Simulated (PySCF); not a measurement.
## Peak assignment

Molfile (atoms numbered from 1):
```
C6H10ClNSi
     RDKit          3D

 19 19  0  0  0  0  0  0  0  0999 V2000
    3.0459   -0.7878   -0.8135 C   0  0  0  0  0  0  0  0  0  0  0  0
    2.2480   -0.3101    0.0251 N   0  0  0  0  0  0  0  0  0  0  0  0
    0.9120    0.0100   -0.3298 C   0  0  2  0  0  0  0  0  0  0  0  0
    0.4783    1.2978    0.2972 C   0  0  0  0  0  0  0  0  0  0  0  0
   -0.7756    1.7247    0.2413 C   0  0  0  0  0  0  0  0  0  0  0  0
   -1.8613    0.9186   -0.4064 C   0  0  0  0  0  0  0  0  0  0  0  0
   -1.9839   -0.4655    0.2554 C   0  0  0  0  0  0  0  0  0  0  0  0
   -0.3011   -1.3588    0.2959 Si  0  0  2  0  0  4  0  0  0  0  0  0
    0.1821   -1.9411    2.1563 Cl  0  0  0  0  0  0  0  0  0  0  0  0
    2.8003   -0.9715   -1.8672 H   0  0  0  0  0  0  0  0  0  0  0  0
    4.0441   -1.0406   -0.4894 H   0  0  0  0  0  0  0  0  0  0  0  0
    0.7762    0.0719   -1.4273 H   0  0  0  0  0  0  0  0  0  0  0  0
    1.2484    1.8597    0.8029 H   0  0  0  0  0  0  0  0  0  0  0  0
   -1.0521    2.6684    0.6870 H   0  0  0  0  0  0  0  0  0  0  0  0
   -1.6332    0.7834   -1.4683 H   0  0  0  0  0  0  0  0  0  0  0  0
   -2.8150    1.4440   -0.3368 H   0  0  0  0  0  0  0  0  0  0  0  0
   -2.3590   -0.3320    1.2712 H   0  0  0  0  0  0  0  0  0  0  0  0
   -2.7322   -1.0514   -0.2777 H   0  0  0  0  0  0  0  0  0  0  0  0
   -0.2318   -2.5105   -0.6081 H   0  0  0  0  0  0  0  0  0  0  0  0
  1  2  2  0
  2  3  1  0
  3  4  1  0
  4  5  2  0
  5  6  1  0
  6  7  1  0
  7  8  1  0
  8  9  1  0
  8  3  1  0
  1 10  1  0
  1 11  1  0
  3 12  1  6
  4 13  1  0
  5 14  1  0
  6 15  1  0
  6 16  1  0
  7 17  1  0
  7 18  1  0
  8 19  1  6
M  END
```

- GFN2-xTB geometry
- shielding tensors at PBE0/pcSseg-1 (GIAO)
- run in PySCF
- single conformer, no solvent model, non-relativistic

δ = σ(ref) − σ, references computed at the same level: TMS for 13C (σref 186.93), 1H (σref 31.72).

Question: Assign these signals to the numbered atoms. 13C{1H} NMR (computed): δ 152.5 (CH2), 142.2 (CH), 135.6 (CH), 67.3 (CH), 25.2 (CH2), 17.2 (CH2).

Answer: 
```tsv
δ (ppm)	atoms	environment	reason
152.5	C1	C=N carbon	–
142.2	C4	alkene CH	as expected for a trigonal carbon in a double bond
135.6	C5	alkene CH	–
67.3	C3	allylic sp3 CH bonded to N and Si	deshielded by the electronegative neighbour
25.2	C6	allylic sp3 CH2	a saturated carbon with 2 carbon neighbours and no heteroatom attached
17.2	C7	sp3 CH2 bonded to Si	–
```

Question: Assign these signals to the numbered atoms. 1H NMR (300 MHz, computed): δ 7.73 (d, 1H), 7.29 (d, 1H), 6.60 (m, 1H), 6.35 (m, 1H), 5.03 (m, 1H), 3.63 (m, 1H), 2.55 (m, 1H), 1.87 (m, 1H), 1.23 (m, 1H), 0.90 (m, 1H).

Answer: 
7.73 → H10, hydrogen on a C=N carbon
7.29 → H11, hydrogen on a C=N carbon
6.60 → H13, hydrogen on an alkene CH: a vinylic proton, deshielded by the sp2 carbon and the C=C anisotropy
6.35 → H14, hydrogen on an alkene CH
5.03 → H19, hydrogen on a silicon bonded to 2 C, Cl, in a 6-membered ring
3.63 → H12, hydrogen on an allylic sp3 CH bonded to N and Si: its carbon carries N, which withdraws density
2.55 → H16, hydrogen on an allylic sp3 CH2: allylic position
1.87 → H15, hydrogen on an allylic sp3 CH2
1.23 → H18, hydrogen on an sp3 CH2 bonded to Si
0.90 → H17, hydrogen on an sp3 CH2 bonded to Si: an electropositive neighbour shields it, as in TMS itself

Shifts are as computed. Against solution values, carbons near 30 ppm lie about +3 ppm off and those near 130 ppm about +5 ppm. Of 1309 compounds with measured shifts, 239 miss one by over three times the rms of a fit or turn the order of signals round; such compounds aren't used in these exercises. Multiplicities follow the n + 1 count of equivalent neighbours, as no J values were calculated; m marks all less simple cases, F and P coupling included.

Timing: the PBE0/pcSseg-1 NMR shielding run behind this (19 atoms in its input) took 2.3 min on one thread of Intel Xeon at 2.5 GHz, with a peak memory of 1 GiB. The host was shared, so the time is rough.
